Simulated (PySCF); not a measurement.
PySCF was given this input:
```python
from pyscf import gto, scf, dft

mol = gto.M(
    atom='''
O     0.055860   -0.683295    0.107833
C    -0.012671    0.787353    0.041156
C     1.383552   -1.240263   -0.035699
C    -1.466050    1.193338   -0.026071
H     0.461946    1.147552    0.955865
H     0.549215    1.139493   -0.828412
H     1.304079   -2.323401    0.045147
H     1.839526   -0.965594   -0.987662
H     1.992555   -0.865917    0.786309
H    -1.934765    0.853175   -0.947307
H    -2.018117    0.804241    0.825532
H    -1.534529    2.277279   -0.000677
H    -0.535775   -1.043035   -0.587769
''',
    basis='def2-sv(p)',
    charge=1,
    spin=0,
    verbose=4,
)

mf = dft.RKS(mol)
mf.xc = 'b3lyp'
mf.kernel()
mf.analyze()
```

Problem. Estimate the number of basis functions that B3LYP/def2-SV(P) run with PySCF returns for this input.

Solution. 74

Problem. Estimate the HOMO-LUMO gap that B3LYP/def2-SV(P) returns for this input.

Solution. 9.81 eV

Problem. Estimate the HOMO energy that B3LYP/def2-SV(P) returns for this input.

Solution. -15.09 eV

Problem. Give the nuclear repulsion energy at the level B3LYP/def2-SV(P).

Solution. 141.8468 Eh

Problem. Give the total energy at the level B3LYP/def2-SV(P).

Solution. -194.4897 Eh
